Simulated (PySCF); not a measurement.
No²⁺: excitation energy

No²⁺ [Rn] 5f14 (1S) → No²⁺ [Rn] 5f13 7s1 (3F), as a difference of total energies. All numbers are calculated (PySCF 2.14, the spin-free X2C one-electron Hamiltonian (Gaussian nucleus), in cc-pVDZ-X2C (9s8p6d4f1g, 100 functions)). Correlated levels: valence: [Xe] 4f14 5d10 frozen. The calculations carry no spin-orbit coupling.

```csv
method,excitation energy (eV)
UHF,4.548
MP2 (valence),7.160
SCS-MP2 (valence),6.858
CCSD (valence),6.259
CCSD(T) (valence),6.358
```

Q: How much does correlation contribute at CCSD(T) (valence)?

A: 6.358 − (4.548) = 1.810 eV, measured against UHF.

A first-order spin-orbit estimate (lowest level to lowest level, LS coupling) adds -1.088 eV.

The basis was made for the ground configuration and has no added diffuse functions, so the excitation energy can come out too high.
